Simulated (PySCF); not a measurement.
A homologous series of growing length: n-germane fluoro/fluoro. Isolated molecules, 0 K electronic values unless said otherwise. One relaxed conformer stands for each flexible species; it need not be the lowest. Strings in code marks are SMILES.

The four lowest singlet excitations (Tamm–Dancoff). Calculation: PySCF 2.14.0 with PBE0-D3(BJ)/def2-TZVP // PBE-D3(BJ)/def2-SVP. Excitations are Tamm–Dancoff values on a coarser integration grid. The basis has no diffuse functions, so Rydberg states are missing or too high.

```
state  energy (eV)  wavelength (nm)  oscillator strength
-----  -----------  ---------------  -------------------
S1            5.84              212                0.014
S2            6.90              180                0.001
S3            7.21              172                0.000
S4            7.70              161                0.595
```

Q: Which member gives these states?
A) `[F][GeH2][GeH2][GeH2][GeH2][GeH2][GeH2][GeH2][GeH2][F]`
B) `[F][GeH2][F]`
C) `[F][GeH2][GeH2][F]` (F–Ge–Ge–F torsion 177°)
D) `[F][GeH2][GeH2][GeH2][GeH2][F]`

A: C, `[F][GeH2][GeH2][F]` (F–Ge–Ge–F torsion 177°)
